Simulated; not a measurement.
All-electron atom: Am LXVIII in [Ar] 3d10. Calculated with a radial shooting solver on a logarithmic mesh with Libxc functionals: Dirac Kohn-Sham, relativistic LDA (MacDonald-Vosko exchange, VWN5 correlation), spin-unpolarised, spherical densities, finite nucleus; Fermi nuclear charge, rms radius 5.9048 fm.

Normalised radial functions P(r) = r R(r) (large component), r in bohr:

```
   r/bohr * 4p1/2 (the largest magnitude, 2.31, reaches the edge; | marks zero)
 0.001921                             | *
 0.002165                             | *
 0.002422                             | *
 0.002731                             | *
 0.003079                             | *
 0.003444                             |  *
 0.003883                             |  *
 0.004343                             |   *
 0.004897                             |   *
 0.005521                             |   *
 0.006176                             |    *
 0.006963                             |     *
 0.007851                             |     *
 0.008781                             |      *
 0.009901                             |       *
  0.01116                             |        *
  0.01249                             |        *
  0.01408                             |         *
  0.01575                             |          *
  0.01775                             |           *
  0.02002                             |           *
  0.02239                             |           *
  0.02525                             |           *
  0.02846                             |           *
  0.03184                             |         *
   0.0359                             |        *
  0.04015                             |     *
  0.04527                             |  *
  0.05104                            *|
  0.05709                        *    |
  0.06437                    *        |
  0.07258                *            |
  0.08118              *              |
  0.09153            *                |
   0.1032            *                |
   0.1154               *             |
   0.1301                    *        |
   0.1456                          *  |
   0.1641                             |     *
   0.1851                             |             *
    0.207                             |                    *
   0.2334                             |                        *
   0.2631                             |                          *
   0.2943                             |                         *
   0.3318                             |                     *
   0.3741                             |               *
   0.4185                             |          *
   0.4718                             |      *
   0.5278                             |   *
    0.595                             | *
   0.6709                             |*
   0.7504                             *
   0.8461                             *
```

4p1/2 (empty): eigenvalue -4946.0 eV, 2 radial nodes at r = 0.0501, 0.152 bohr, <r> = 0.263 bohr, 90 % of the charge inside 0.378 bohr.

The calculation behind this needed 0.08 s of wall time on one thread (processor not recorded).
